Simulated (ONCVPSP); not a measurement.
# Hardness and transferability of assorted potentials

Generated with ld1.x 7.5 (TM, RRKJ, ultrasoft, PAW), atompaw 4.2 or ONCVPSP 4.0.1. The cutoff is in Ry: for ld1.x and atompaw files where the sum of valence levels is converged to 10 mRy in a Bessel basis, for ONCV files where the hardest occupied wave has 1 mHa per electron of residual kinetic energy. The error is the largest all-electron minus pseudo excitation energy over each file’s own four to seven test configurations (ionisations up to +4, promotions, holes and added fractions of an electron), all of which were solved. The labels leave out finer settings (local radius, basis sizes, second energies), which also bear on the numbers. Spin-polarised tests are not counted. The rows are a selection from randomly drawn settings: files with unsolved tests, undetermined cutoffs or missed reference levels are left out.

A true bound ghost makes a file unfit for plane-wave use even where its test errors are small: the radial tests pick states by their node count and pass the ghost by.

| element | potential | cutoff (Ry) | largest error (meV) | bound ghosts |
| --- | --- | --- | --- | --- |
| Ni | ONCV, PW91, scalar-relativistic, rc 2.20/1.95/1.05/2.40 (spdf), local smoothed, core correction yes, reference 3d8 4s2, qcut 3.7/4.8/17.4/5, projectors 2/2/1/1 | 203 | +76 | s |
| Ni | ONCV, LDA (Perdew-Wang 92), scalar-relativistic, rc 1.00/0.75/1.40 (spd), local smoothed, core correction no, reference 3s2 3p6 3d8 4s1.75, qcut 12.9/9.5/10.6, projectors 2/1/1 | 118 | +6.3 | none |
| Rh | ONCV, PBEsol, fully relativistic, rc 1.10/1.30/1.95 (spd), local smoothed, core correction yes, reference 4s2 4p6 4d8, qcut 5.8/8.7/9.1, projectors 2/2/2 | 369 | -17 | none |
| Cs | ONCV, PBE, scalar-relativistic, rc 3.00/2.90/3.15 (spd), local smoothed, core correction yes, reference 5s2 5p6 6s0.5, qcut 4.9/5.5/3.6, projectors 2/2/2 | 14 | -15 | none |
| Hf | ONCV, PBE, scalar-relativistic, rc 1.75/2.35/1.75 (spd), local d, core correction no, reference 5s2 5p6 5d2 6s1.5 6p0.5, qcut 8.1/5/5.6, projectors 2/2/0 | 42 | +15 | none |
| Ra | ONCV, PBEsol, scalar-relativistic, rc 2.90/4.00/3.85 (spd), local smoothed, core correction yes, reference 6s2 6p6 7s1.5 7p0.5, qcut 3.6/3.9/2.5, projectors 2/2/2 | 9 | -2.5 | none |

Task: Fill in the row for I: ONCV, LDA (Perdew-Wang 92), scalar-relativistic, rc 1.55/1.90/0.95 (spd), local smoothed, core correction yes, reference 4d10 5s2 5p5, qcut 3.7/4.9/8.6, projectors 2/2/3.

Result: cutoff 381 Ry, largest error -5.4 meV, bound ghosts: s, p.

Task: Fill in the row for In: ONCV, revPBE, scalar-relativistic, rc 2.20/2.45 (sp), local smoothed, core correction yes, reference 5s2 5p1, qcut 2.8/3.8, projectors 2/1.

Result: cutoff 19 Ry, largest error +35 meV, bound ghosts: none.

Time and hardware: 8 timed runs behind this needed 3.9 to 8.3 s of wall time each (median 5.5 s), on one thread (processor not recorded).
